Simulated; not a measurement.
Cu(PH3)(SMe) (CH6CuPS). Charge 0, multiplicity 1. Geometry PBE0-D4/def2-SVP.

| atom | x (Å) | y (Å) | z (Å) |
| --- | --- | --- | --- |
| Cu1 | 0.720 | 0.066 | 0.351 |
| P2 | 1.385 | 2.102 | -0.114 |
| H3 | 1.524 | 2.515 | -1.466 |
| H4 | 2.659 | 2.526 | 0.346 |
| H5 | 0.636 | 3.218 | 0.345 |
| S6 | 0.134 | -1.941 | 0.852 |
| C7 | -1.500 | -2.081 | 0.045 |
| H8 | -2.226 | -1.352 | 0.437 |
| H9 | -1.893 | -3.087 | 0.253 |
| H10 | -1.440 | -1.966 | -1.048 |

The 6-31G sets use Cartesian d functions. LC-ωPBE has ω = 0.4 bohr⁻¹. B3LYP takes the VWN-RPA correlation.

Question: Estimate the orbital energies around the gap (eV) with PBE-D4/def2-TZVP, revPBE-D4/def2-TZVP, r2SCAN-D4/def2-TZVPD, B3LYP-D4/6-31G, LC-ωPBE/def2-TZVP.

Answer: 
```csv
orbital,PBE-D4/def2-TZVP,revPBE-D4/def2-TZVP,r2SCAN-D4/def2-TZVPD,B3LYP-D4/6-31G,LC-ωPBE/def2-TZVP
HOMO−5,-6.60,-6.52,-6.79,-6.63,-11.03
HOMO−4,-6.30,-6.23,-6.48,-6.24,-11.01
HOMO−3,-6.17,-6.10,-6.37,-5.83,-10.97
HOMO−2,-6.17,-6.10,-6.36,-5.83,-10.56
HOMO−1,-5.22,-5.15,-5.41,-5.65,-8.79
HOMO,-4.30,-4.24,-4.57,-4.91,-7.86
LUMO,-1.71,-1.64,-1.66,-0.82,1.29
LUMO+1,-1.54,-1.48,-1.48,-0.60,1.43
LUMO+2,-1.09,-1.03,-0.79,-0.22,1.56
LUMO+3,0.36,0.44,0.24,1.14,3.42
LUMO+4,0.59,0.68,0.60,1.42,3.84
LUMO+5,1.41,1.44,0.66,1.59,4.13
```

Wall-clock times with 10 atoms in the input: B3LYP-D4/6-31G single point, 1 s; revPBE-D4/def2-TZVP single point, 1.7 s; PBE-D4/def2-TZVP single point, 2 s; LC-wPBE/def2-TZVP single point, 2.1 s; r2SCAN-D4/def2-TZVPD single point, 4.9 s. They ran on 4 threads of Arm Neoverse V2. Each time covers all that its run computed. The hosts were shared, so the times are rough. The program was a development build.
